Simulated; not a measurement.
Reaction (ligand exchange at the Si–C bond): `C/N=C(\C)[SiH3]` + `N=C[O][AlH2]` → `[AlH2][O]/C=N\[SiH3]` + `C/C=N/C`

Gas-phase electronic energies from the program, PBE0-D4/def2-TZVP geometries. CCSD(T)/CBS adds triple-zeta CCSD(T) − MP2 to the extrapolated MP2 energy (def2 sets, frozen cores). Double bonds are as drawn, so ΔE can hold a change between cis and trans. Functionals use def2-TZVPP. B3LYP here is the variant with VWN-RPA as its local correlation; programs differ in this. Each species was taken in one conformer, which may not be the lowest.

(1) Is it downhill or uphill in electronic energy at CCSD(T)/CBS, and by how much? (Estimate.)

(2) What do these levels give: r2SCAN-D4, PBE0-D4, ωB97X-V, PBE, r2SCAN, PBE0, B3LYP, HF/def2-TZVPP, MP2/def2-TZVPP, SCS-MP2/def2-TZVPP, SCS-MP2/def2-QZVPP, HF/CBS(def2)? (Best estimate.)

Largest T1 diagnostic among the species: 0.015.

Results:

(1) The program gave: Downhill: ΔE = -69.7 kJ/mol.

(2) The program gave: r2SCAN-D4 -72.9, PBE0-D4 -70.2, ωB97X-V -71.8, PBE -68.8, r2SCAN -73.5, PBE0 -72.4, B3LYP -78.8, HF/def2-TZVPP -91.0, MP2/def2-TZVPP -75.1, SCS-MP2/def2-TZVPP -76.5, SCS-MP2/def2-QZVPP -75.9, HF/CBS(def2) -91.3 kJ/mol.

In def2-TZVPP, CCSD(T) changes the Hartree–Fock value by +20.1 kJ/mol (the triples alone add +2.6 kJ/mol) and MP2 changes it by +15.9 kJ/mol. From PBE to PBE0 (25 % exact exchange), in def2-TZVPP and without D4, ΔE moves by −3.6 kJ/mol. The D4 term adds +4.2 kJ/mol with B3LYP and +2.2 kJ/mol with PBE0; it sums over pairs of atoms, weighted by their polarisabilities, and B3LYP, whose exchange is more repulsive, gets the larger term.

Wall-clock times of runs on species here (8 to 14 atoms): PBE0-D4/def2-TZVPP single point (4 runs), 2.8 to 5.5 s each; wB97X-V/def2-TZVPP single point (4 runs), 8.5 to 14 s each; PBE0-D4/def2-TZVP relaxation (4 runs), 25 s to 1.9 min each; CCSD(T)/def2-TZVPP single point (4 runs), 52 s to 4.8 min each. They ran on 2 to 4 threads of Arm Neoverse N1 or Arm Neoverse V1. The hosts were shared, so the times are rough. The program was a development build.
